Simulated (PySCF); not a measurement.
# Finite-field polarisability of Cl²⁺ (chlorine, charge +2)

[Ne] 3s2 3p3, high-spin 4S determinant. Computed with PySCF 2.14 in aug-cc-pwCVDZ (6s5p3d, 36 functions), with the non-relativistic Hamiltonian (point nucleus). Frozen: [Ne]. Energy changes in a uniform field (μhartree):

| axis | F (au) | HF | MP2 | CCSD | CCSD(T) |
| --- | --- | --- | --- | --- | --- |
| x | 0.0058 | -101.313 | -96.410 | -95.355 | -95.479 |
| x | 0.0116 | -405.269 | -385.666 | -381.444 | -381.939 |

Problem. Derive α along x at CCSD(T) from the two fields.

Solution. With ΔE = −αF²/2 − γF⁴/24, α = −(16 ΔE(F) − ΔE(2F))/(6F²) = 5.676 bohr³.

Problem. And the mean polarisability at each level?

Solution. HF 6.023, MP2 5.732, CCSD 5.669, CCSD(T) 5.676 bohr³.

A double-zeta set is small for polarisabilities.
